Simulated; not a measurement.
`O[SiH2]/C=C\[SiH2]O` + H₂ → `C=C[SiH2]O` + silanol  (hydrogenolysis of a C–Si bond)

Gas-phase electronic energies from the program, PBE0-D4/def2-TZVP geometries. CCSD(T)/CBS is the MP2 limit (def2-TZVPP, def2-QZVPP) plus CCSD(T) − MP2 in def2-TZVPP, frozen cores. This one scheme is used for every species. Functionals use def2-TZVPP. B3LYP here is the variant with VWN-RPA as its local correlation; programs differ in this. Each species was taken in one conformer, which may not be the lowest.

`O[SiH2]/C=C\[SiH2]O`:

```xyz
14

O     1.830    0.041    0.932
Si    1.294   -1.220   -0.018
C    -0.003   -0.700   -1.250
C    -1.006    0.170   -1.074
Si   -1.497    1.118    0.461
O    -0.729    0.628    1.819
H     2.405    0.683    0.513
H     2.442   -1.770   -0.790
H     0.796   -2.231    0.942
H     0.097   -1.161   -2.236
H    -1.652    0.362   -1.936
H    -2.948    0.907    0.685
H    -1.269    2.564    0.168
H     0.238    0.608    1.784
```

H₂:

```xyz
2

H     0.353    0.051    0.111
H    -0.353   -0.051   -0.111
```

`C=C[SiH2]O`:

Cartesian coordinates in Å:
```
C 0.859 0.805 1.142
C -0.310 0.216 0.906
Si -0.788 -0.443 -0.763
O 0.471 -0.358 -1.825
H 1.595 0.938 0.354
H 1.132 1.184 2.123
H -1.013 0.115 1.733
H -1.262 -1.848 -0.604
H -1.876 0.367 -1.364
H 1.191 -0.977 -1.702
```

`O[SiH3]`:

```xyz
6

O    -0.975   -0.145   -0.819
Si    0.340    0.157    0.127
H    -1.605   -0.799   -0.514
H    -0.054    0.658    1.473
H     1.123    1.192   -0.585
H     1.171   -1.063    0.318
```

CCSD(T)/CBS gives -2.0 kcal/mol.

Problem. Another level gave -2.4 kcal/mol. Which?
A. CCSD/def2-TZVPP
B. B3LYP/def2-TZVPP
C. CCSD(T)/def2-TZVPP
D. HF/def2-TZVPP

Solution. C. CCSD(T)/def2-TZVPP -2.4, B3LYP -5.5, HF/def2-TZVPP -11.3, CCSD/def2-TZVPP -4.2 kcal/mol.

Largest T1 diagnostic among the species: 0.012.

The D4 term adds +4.5 kcal/mol with B3LYP and +2.5 kcal/mol with PBE0; it sums over pairs of atoms, weighted by their polarisabilities, and B3LYP, whose exchange is more repulsive, gets the larger term. From PBE to PBE0 (25 % exact exchange), in def2-TZVPP and without D4, ΔE moves by −1.3 kcal/mol. In def2-TZVPP, CCSD(T) changes the Hartree–Fock value by +8.9 kcal/mol (the triples alone add +1.8 kcal/mol) and MP2 changes it by +10.1 kcal/mol.

CCSD(T)/CBS has its own doubt, a few kJ/mol and more with outer-core shells, so smaller differences from it don't rank the levels.

Wall times of runs on species here (2 to 14 atoms): CCSD(T)/def2-QZVPP single point, 0.15 s on 2 threads; CCSD(T)/def2-TZVPP single point (4 runs), 0.1 s to 2.8 min each on 2 threads, plus one NVIDIA H100 GPU for one of the runs; MP2/def2-QZVPP single point (3 runs), 4.3 to 40 s each on 2 threads, plus one NVIDIA H100 GPU for one of the runs; PBE0-D4/def2-TZVP relaxation (4 runs), 0.15 to 77 s each on 2 threads, plus one NVIDIA H100 GPU for one of the runs. The processor was AMD EPYC 7R13 (where recorded). Some hosts and some GPUs were shared, so the times are rough. The program was a development build.
